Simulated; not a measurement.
All-electron atom: Sg in [Rn] 5f12 6d4 7s2 7p2 (not the ground configuration). Method: scalar-relativistic Kohn-Sham, r2SCAN, spin-polarised, spherical densities, finite nucleus; open shells are filled with parallel spins first (spin-orbit coupling, left out, can overturn this in heavy ions); meta-GGA in the generalised Kohn-Sham scheme; Fermi nuclear charge, rms radius 5.97 fm (estimated from 0.836 A^(1/3) + 0.57 fm); computed with a radial shooting solver on a logarithmic mesh with Libxc functionals.

X-ray form factor f0, the Fourier transform of the density (f0(0) = 106):

| sin(theta)/lambda (1/angstrom) | f0 (electrons) |
|---|---|
| 0.05 | 104.238 |
| 0.1 | 100.040 |
| 0.15 | 95.071 |
| 0.2 | 90.095 |
| 0.25 | 85.280 |
| 0.3 | 80.659 |
| 0.4 | 72.126 |
| 0.5 | 64.729 |
| 0.6 | 58.493 |
| 0.8 | 48.851 |
| 1 | 41.836 |
| 1.25 | 35.364 |
| 1.5 | 30.355 |
| 2 | 22.533 |

Cost: the run behind this took 0.35 s (wall time) on one thread (processor not recorded).
